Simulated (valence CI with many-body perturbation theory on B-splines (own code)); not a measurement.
The numbers below are computed, except where a source is named.
Hyperfine factors and g values of Fl31+

Level of theory: valence CI with perturbative core correlation (CI+MBPT): five valence electrons over a frozen Dirac-Fock core [Xe] 4f14 5d10, radial functions for each j: 7 s, 7 p, 7 d, 7 f, 4 g, 2 h, with the one-electron correlation potential Σ1 (screened to all orders), the two-electron term Σ2, the three-electron term Σ3, Breit, model QED; selected single and double excitations, second order for the rest, scaled by the run's own slope (own B-spline code, finite nucleus).

No measured spectrum was set against this ion. As an estimate, large intervals hold to a few tenths of a per cent, small ones and those within an open d or f shell to about a per cent. Core correlation moves these levels by up to 29000 cm⁻¹, and in measured spectra 5 to 20 % of such shifts remained as error; rates that hang on mixing are uncertain with them. Among the levels kept, up to 380 cm⁻¹ of a level comes from second order outside the variational space, and about a tenth of that is noise between levels of different J, which matters for small intervals. The start configuration was taken from a lighter ion of the sequence.

A/g_I is the dipole constant over the nuclear g factor μ/I (μ in nuclear magnetons, uniformly magnetised nucleus), B/Q the quadrupole constant per barn. Both hold the static response of the core; the bare values leave it out. Large factors of s and p1/2 electrons are usually good to 5 to 10 %; those of open d and f shells near neutrality can be off by tens of per cent, and small factors of p3/2, d and f electrons come from cancelling terms and can be off by a factor of two or in sign, in half-filled shells by more. B is blank for J = 1/2, where it vanishes, and for nearly pure S terms. Energies count from the lowest level.

Levels are named by their leading jj configuration (3d3/2^4 stands for four electrons in 3d with j = 3/2), which in mixed levels can hold well under half, so a name can repeat and another be missing. Letters in brackets count levels of one name in rising energy.

| Level | E (cm⁻¹) | g | A/g_I (MHz) | A/g_I bare | B/Q (MHz/b) | B/Q bare |
| --- | --- | --- | --- | --- | --- | --- |
| (5f5/2^5) J=5/2 | 0.0 | 0.738 | 8240 | 6640 | -8270 | -6280 |
| (5f5/2^4 6s) J=7/2 | 54552 | 0.600 | -249000 | -238000 | -5580 | -4240 |
| (5f5/2^4 5f7/2) J=7/2 [a] | 59685 | 0.968 | 4510 | 4670 | -6820 | -5240 |
| (5f5/2^4 5f7/2) J=5/2 [a] | 65018 | 0.917 | 5280 | 5450 | -5090 | -3580 |
| (5f5/2^4 5f7/2) J=3/2 [a] | 68365 | 0.848 | 6240 | 6370 | -2600 | -1680 |
| (5f5/2^4 6s) J=9/2 | 68691 | 0.937 | 232000 | 222000 | -6280 | -4800 |
| (5f5/2^4 5f7/2) J=1/2 | 75495 | -0.110 | 21700 | 14100 |  |  |
| (5f5/2^4 6s) J=3/2 | 80380 | 0.581 | -437000 | -416000 | 4010 | 3140 |
| (5f5/2^4 5f7/2) J=9/2 [a] | 81757 | 1.009 | 3790 | 4660 | -3470 | -2820 |
| (5f5/2^4 5f7/2) J=15/2 | 82097 | 0.993 | 4030 | 4900 | 2590 | 1160 |
| (5f5/2^4 6s) J=5/2 | 85540 | 1.148 | 440000 | 421000 | 5280 | 4120 |
| (5f5/2^4 5f7/2) J=11/2 [a] | 87884 | 1.007 | 3780 | 4770 | -610 | -782 |
| (5f5/2^4 5f7/2) J=13/2 | 91162 | 0.998 | 3930 | 4860 | -281 | -729 |
| (5f5/2^4 5f7/2) J=7/2 [b] | 93947 | 1.092 | 2470 | 4120 | 451 | 208 |
| (5f5/2^4 5f7/2) J=9/2 [b] | 104240 | 1.099 | 2320 | 4180 | 5980 | 4170 |
| (5f5/2^4 5f7/2) J=5/2 [b] | 110610 | 1.276 | -307 | 3010 | 1190 | 617 |
| (5f5/2^4 5f7/2) J=11/2 [b] | 115930 | 1.121 | 2060 | 4270 | 11100 | 7740 |
| (5f5/2^4 5f7/2) J=3/2 [b] | 119610 | 1.538 | -4970 | 41.4 | 4760 | 3260 |
| (5f5/2^3 5f7/2 6s) J=11/2 [a] | 122410 | 1.043 | 141000 | 136000 | -3510 | -2840 |
| (5f5/2^3 5f7/2 6s) J=9/2 [a] | 123480 | 0.921 | -81900 | -77300 | -4140 | -3220 |
| (5f5/2^4 6s) J=1/2 | 128790 | 2.431 | 2140000 | 2050000 |  |  |
| (5f5/2^3 5f7/2 6s) J=1/2 | 130980 | -0.363 | -726000 | -694000 |  |  |
| (5f5/2^3 5f7/2 6s) J=7/2 [a] | 133320 | 0.931 | -122000 | -115000 | -5950 | -4450 |
| (5f5/2^3 5f7/2^2) J=9/2 [a] | 134840 | 1.011 | 3810 | 4130 | -5180 | -3890 |
| (5f5/2^3 5f7/2 6s) J=3/2 [a] | 137120 | 0.766 | 32000 | 30500 | -3810 | -2710 |
| (5f5/2^3 5f7/2^2) J=5/2 [a] | 137380 | 0.911 | 5340 | 5560 | -5870 | -4230 |
| (5f5/2^3 5f7/2 6s) J=5/2 [a] | 140170 | 0.897 | -56800 | -53300 | -4740 | -3360 |
| (5f5/2^3 5f7/2 6s) J=13/2 [a] | 140230 | 1.030 | 53100 | 51800 | 1970 | 1130 |
| (5f5/2^3 5f7/2^2) J=3/2 [a] | 142690 | 0.748 | 7820 | 6420 | 214 | 23.9 |
| (5f5/2^3 5f7/2^2) J=11/2 | 143530 | 1.041 | 3280 | 4170 | -3790 | -2940 |
| (5f5/2^3 5f7/2^2) J=15/2 [a] | 143640 | 1.065 | 2870 | 4320 | -1020 | -1350 |
| (5f5/2^3 5f7/2 6s) J=9/2 [b] | 144480 | 1.010 | 152000 | 145000 | -6290 | -4670 |
| (5f5/2^3 5f7/2^2) J=7/2 [a] | 144990 | 1.035 | 3500 | 3870 | 175 | 136 |
| (5f5/2^3 5f7/2^2) J=1/2 | 145760 | 0.233 | 16100 | 13600 |  |  |
| (5f5/2^3 5f7/2 6s) J=15/2 [a] | 146460 | 1.033 | 52000 | 50800 | 6750 | 4540 |
| (5f5/2^3 5f7/2 6s) J=7/2 [b] | 146610 | 1.276 | 288000 | 276000 | 7330 | 5310 |
| (5f5/2^3 5f7/2^2) J=13/2 | 147010 | 1.054 | 3070 | 4280 | -2730 | -2330 |
| (5f5/2^3 5f7/2 6s) J=5/2 [b] | 148940 | 1.427 | 235000 | 226000 | -103 | -552 |
| (5f5/2^3 5f7/2 6s) J=11/2 [b] | 149150 | 0.899 | -99500 | -94100 | -323 | -386 |
| (5f5/2^3 6s^2) J=9/2 | 150220 | 0.839 | 4860 | 5360 | 671 | 575 |

Run time: the run behind this took 26 min (wall time) on one thread of Intel Xeon at 2.3 GHz. The host was shared with other jobs.
